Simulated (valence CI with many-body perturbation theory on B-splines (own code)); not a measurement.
Ds70+: calculated level list

Method: configuration interaction combined with many-body perturbation theory (CI+MBPT): four valence electrons over a frozen Dirac-Fock core [Kr], radial functions for each j: 7 s, 7 p, 8 d, 6 f, 4 g, 1 h, with the one-electron correlation potential Σ1, the two-electron term Σ2, the three-electron term Σ3, Breit, model QED; selected CI, second order for the rest, scaled by the run's own slope (own B-spline code, finite nucleus).

No measured spectrum was set against this ion. As an estimate, large intervals hold to a few tenths of a per cent, small ones and those within an open d or f shell to about a per cent. The list stops below the first excitations out of the core. Only levels of the ground parity were solved; by the run's estimate the other parity begins above the list, which can be wrong where configurations are misplaced.

Levels 1 to 5 of 5, with energies above the lowest level, (4d3/2^4) J=0. "Leading %" is the weight of the configuration and term that name the level; weights of strongly mixed levels are sums over their largest components and can fall short, so below about 35 % the name and the second component can differ from the true leading terms, or belong to a minority configuration. In the jj column 3d3/2^4 stands for four electrons in 3d with j = 3/2. Lifetimes count E1, E2, E3, M1 and M2 decay at the calculated energies, and are blank where another channel may lead or the interval is too uncertain; long ones can be off by a factor of two.

```json
{"No.": "1", "Configuration": "4d⁴", "Term": "³P", "J": "0", "E (cm⁻¹)": "0", "Leading %": "62", "g": "", "Lifetime": "", "Leading jj": "4d3/2^4 (100 %)"}
{"No.": "2", "Configuration": "4d⁴", "Term": "⁵D", "J": "1", "E (cm⁻¹)": "1117000", "Leading %": "51", "g": "1.490", "Lifetime": "32.1 ns", "Leading jj": "4d3/2^3 4d5/2 (100 %)"}
{"No.": "3", "Configuration": "4d⁴", "Term": "¹G", "J": "4", "E (cm⁻¹)": "1185700", "Leading %": "28", "g": "1.043", "Lifetime": "", "Leading jj": "4d3/2^3 4d5/2 (100 %)"}
{"No.": "4", "Configuration": "4d⁴", "Term": "¹D", "J": "2", "E (cm⁻¹)": "1208500", "Leading %": "22", "g": "1.160", "Lifetime": "12.2 μs", "Leading jj": "4d3/2^3 4d5/2 (99 %)"}
{"No.": "5", "Configuration": "4d⁴", "Term": "³F", "J": "3", "E (cm⁻¹)": "1223600", "Leading %": "32", "g": "1.080", "Lifetime": "", "Leading jj": "4d3/2^3 4d5/2 (100 %)"}
```

The ionisation energy to 4d³ ²D3/2 of the next ion comes out as 5303.2 eV (NIST: 5300 ± 60 eV (theoretical)). All 5 levels together are meant to be complete up to 1981100 cm⁻¹.

Timing: the calculation behind this took 34 s (wall time) on one thread of Arm Neoverse V2. The host was shared with other jobs.
